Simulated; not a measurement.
Reactions of `CC1=NCO1`.

Program: an electronic-structure code. Geometries: PBE0-D4/def2-TZVP. ΔE: electronic, gas phase. CCSD(T)/CBS adds triple-zeta CCSD(T) − MP2 to the extrapolated MP2 energy (def2 sets, frozen cores). This one scheme is used for every species. DFT in def2-TZVPP. B3LYP here is the variant with VWN-RPA as its local correlation; programs differ in this. For Ga outer-core shells are correlated without core-valence functions, which leaves a few kJ/mol of doubt a bond. Scalar relativity is left out up to krypton. Each species was taken in one conformer, which may not be the lowest.

| reaction | PBE0-D4 (kJ/mol) | B3LYP-D4 (kJ/mol) | PBE-D4 (kJ/mol) |
| --- | --- | --- | --- |
| `CC1=NCO1` + `[CH3][Ga]([F])[SH]` → `C[S][Ga]([CH3])[F]` + `C1=NCO1` | 61 | 59 | 57 |
| `CC1=NCO1` → `NC1CC1=O` | 66 | 64 | 62 |
| `CC1=NCO1` → `COCC#N` | 6 | -23 | 5 |
| `CC1=NCO1` → `NC1=C(O)C1` | 132 | 135 | 129 |
| `CC1=NCO1` + HCl → `ClC1=NCO1` + CH₄ | 37 | 36 | 29 |
| `CC1=NCO1` + `[NH2][Al]([NH2])[OH]` → `C[NH][Al]([NH2])[OH]` + `C1=NCO1` | 85 | 82 | 82 |
| `CC1=NCO1` + H₂ → `C1=NCO1` + CH₄ | -27 | -30 | -26 |

Q: Give the CCSD(T)/CBS values in the same order. (Best estimate.)

A: Computed: 58, 74, -21, 144, 43, 84, -30 kJ/mol.

Largest T1 diagnostic: 0.015, for `C1=NCO1`.

Wall-clock times of runs on species here (2 to 12 atoms): PBE-D4/def2-TZVPP single point (13 runs), 0.1 to 4.4 s each; PBE0-D4/def2-TZVP vibrational analysis (12 runs), 0.15 s to 5.5 min each. They ran on 2 to 4 threads of various AMD EPYC and Arm Neoverse processors (where recorded). Some hosts were shared with other jobs. The program was a development build.
